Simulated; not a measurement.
Reactions of C3H7GaO (`C=[C]([GaH2])OC`).

Computed with an electronic-structure code on PBE0-D4/def2-TZVP structures; ΔE is electronic, products minus reactants. CCSD(T)/CBS adds triple-zeta CCSD(T) − MP2 to the extrapolated MP2 energy (def2 sets, frozen cores). This one scheme is used for every species, atoms too. For atomizations the MP2-based limit and the directly extrapolated one differ by several kJ/mol either way, and by 10 to 25 for some Ge, Se and Sn compounds, so smaller differences from it don't rank the levels. DFT in def2-TZVPP. Open shells (•) are unrestricted, without spin–orbit coupling. Spin–orbit coupling would lower the free atoms: a little for C, O; clearly for Ga. For Ga, Ge outer-core shells are correlated without core-valence functions, so the limit isn't a true one: a few kJ/mol of doubt a bond, and 10 to 20 or more in all where bonds break to atoms. Scalar relativity is left out up to krypton. One conformer a species, not always the lowest.

| reaction | PBE-D4 (kJ/mol) | r2SCAN-D4 (kJ/mol) |
| --- | --- | --- |
| `C=[C]([GaH2])OC` + `C[O][Ga]([OH])[SH]` → `C[O][Ga]([SH])[O]C` + `C=[C](O)[GaH2]` | 22 | 24 |
| `C=[C]([GaH2])OC` + `CCF` → `C[CH](F)[GaH2]` + `C=COC` | 29 | 31 |
| `C=[C]([GaH2])OC` + H₂ → `C=[CH][GaH2]` + CH₃OH | -47 | -49 |
| `C=[C]([GaH2])OC` → `[CH3][Ga]([CH3])[CH]=O` | -95 | -93 |
| `C=[C]([GaH2])OC` + H–F → `C=[C](F)[GaH2]` + CH₃OH | 28 | 26 |
| `C=[C]([GaH2])OC` → `C=[C](C)[GaH][OH]` | -167 | -174 |
| `C=[C]([GaH2])OC` → `C/C(O)=[CH]/[GaH2]` | -88 | -91 |
| `C=[C]([GaH2])OC` + `[SiH3][GeH3]` → `[SiH3][GeH2][GaH2]` + `C=COC` | -55 | -53 |
| `C=[C]([GaH2])OC` → 3 C• + Ga• + 7 H• + O• | 4434 | 4359 |
| `C=[C]([GaH2])OC` + dimethyl ether → `CO[CH2][GaH2]` + `C=COC` | 24 | 24 |

Task: Give the CCSD(T)/CBS values in the same order. (Estimate.)

Result: the program gave: 25, 33, -64, -99, 34, -187, -86, -49, 4343, 24 kJ/mol.

Largest T1 diagnostic: 0.014, for `[CH3][Ga]([CH3])[CH]=O`.

Wall times of runs on species here (2 to 13 atoms): PBE-D4/def2-TZVPP single point (19 runs), 0.1 to 3.9 s each on 2 to 4 threads, plus one NVIDIA H100 GPU for one of the runs; PBE0-D4/def2-TZVP vibrational analysis (15 runs), 0.15 s to 3.6 min each on 2 to 4 threads, plus one NVIDIA H100 GPU for one of the runs. They ran on various AMD EPYC, Arm Neoverse and Intel Xeon processors (where recorded). Some hosts and some GPUs were shared, and the program was a development build.
